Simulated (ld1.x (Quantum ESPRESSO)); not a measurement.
**PBE RRKJ dataset for gold, fully relativistic all-electron reference.**

```
Element                 : Au
Generator               : ld1.x (Quantum ESPRESSO) 7.5
Type                    : norm-conserving RRKJ (Kleinman–Bylander form)
Functional              : PBE
Relativity              : fully relativistic
Frozen core             : [Xe] 4f14
Valence charge          : 11
Reference configuration : 5d9 6s0 6p0 (charge +2)
Partial waves           : 6p (bound, empty): rc 2.40 bohr; 5d (bound): rc 1.65 bohr; 6s (bound, empty): rc 2.05 bohr
Local potential         : the s channel
Core correction         : Bessel-smoothed model core inside 1.05 bohr
rho0                    : 0.02
```

Open shells are filled in proportion to 2j + 1 (rel_dist='average').

All-electron outer shells of the reference configuration (PBE, scalar-relativistic, ld1.x):

| shell | level (eV) | outermost node (bohr) | outermost maximum (bohr) |
| --- | --- | --- | --- |
| 5p | -81.30 | 0.52 | 0.96 |
| 5d | -27.33 | 0.56 | 1.20 |
| 6s | -22.76 | 1.10 | 2.13 |
| 6p | -14.61 | 1.29 | 2.70 |

Question: Is a potential produced?

Answer: No. ld1.x (Quantum ESPRESSO) 7.5 stopped with "compute_phi: phi has nodes before r_c": the RRKJ expansion in Bessel functions gave a pseudo-wave with a node inside its radius. Before that it printed "This function has    1 nodes for 0 < r <    2.412".

The run behind this lasted 0.18 s of wall time on one thread (processor not recorded).
